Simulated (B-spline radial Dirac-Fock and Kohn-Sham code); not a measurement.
**X-ray scattering factor of Cl⁷⁺**

System: chlorine as Cl⁷⁺ in the configuration [He] 2s2 2p6, inside a Watson sphere of charge -7 and radius 3 Å (a model of the Madelung potential; inside it an electron's potential energy is raised by 33.6 eV).

Method: Dirac-Fock densities. Computed with a B-spline atomic structure program. f₀ is the Fourier transform of the spherical electron density, S the Waller-Hartree incoherent function, and s = sin θ/λ. The electron scattering factor follows from the Mott-Bethe formula f_e = 0.023934 Å⁻¹·(Z − f₀)/s².

```tsv
s (Å⁻¹)	f₀	S	f_e (Å)
0	10.000	0.000	–
0.1	9.879	0.141	17.043
0.12	9.826	0.202	11.923
0.14	9.765	0.274	8.835
0.17	9.656	0.399	6.082
0.21	9.482	0.599	4.080
0.26	9.222	0.893	2.754
0.31	8.920	1.230	2.012
0.38	8.441	1.755	1.419
0.46	7.835	2.401	1.037
0.56	7.033	3.226	0.761
0.68	6.071	4.178	0.566
0.83	4.962	5.228	0.418
1.01	3.858	6.233	0.308
1.23	2.877	7.109	0.223
1.49	2.151	7.777	0.160
1.81	1.668	8.286	0.112
2.2	1.378	8.692	0.077
2.68	1.176	9.054	0.053
3.26	0.986	9.375	0.036
3.96	0.781	9.635	0.025
4.81	0.573	9.815	0.017
5.84	0.388	9.918	0.012
```

f₀ starts at the number of electrons, 10, and has fallen to half at s ≈ 0.82 Å⁻¹. The sum of ⟨r²⟩ over the electrons is 1.656 bohr². For an ion f_e diverges as s goes to zero, because of the net charge.
